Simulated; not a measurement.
Species: praseodymium atom, Pr, charge 0, multiplicity 4.

Total electronic energies in hartree. Frozen core in correlated methods unless marked; unrestricted references for open shells; no spin-orbit coupling. The frozen core is the preceding noble-gas configuration, with the filled d and f shells of earlier blocks. Past Kr the def2 sets carry scalar-relativistic core potentials. Basis-set limits of correlation are two-point, X^-3; Hartree-Fock from the larger set.

The UHF reference is spin-contaminated (<S^2> 0.43 over the pure value in the largest basis). The T1 diagnostic of CCSD in the largest basis is 0.073, which is high, so the coupled-cluster rows are less sure than usual.

```csv
level,program,energy (Eh)
HF/def2-SVP,unnamed code,-515.31643
HF/def2-TZVPP,unnamed code,-515.32944
HF/def2-QZVPP,unnamed code,(withheld)
PBE/def2-TZVP,unnamed code,-516.87056
B97M-V/def2-TZVP,unnamed code,-516.76031
BHLYP/def2-TZVP,unnamed code,-516.72685
wB97X-V/def2-TZVP,unnamed code,-516.81407
wB97X/def2-TZVP,unnamed code,(withheld)
B2GP-PLYP/def2-TZVP,unnamed code,-516.24086
SCS-MP2/def2-SVP,unnamed code,-515.34113
SCS-MP2/def2-QZVPP,unnamed code,-515.36443
CCSD/def2-SVP,unnamed code,-515.36360
CCSD(T)/def2-TZVPP,unnamed code,-515.38405
CCSDT/def2-SVP,unnamed code,(withheld)
"CCSD(T)/CBS(def2-TZVPP,def2-QZVPP)",unnamed code,-515.3926
```

**Question.** What belongs in the gaps?

**Answer.** 
- HF/def2-QZVPP, energy (Eh): -515.33382
- wB97X/def2-TZVP, energy (Eh): -516.89482
- CCSDT/def2-SVP, energy (Eh): -515.36835

The program is a code for electronic structure.
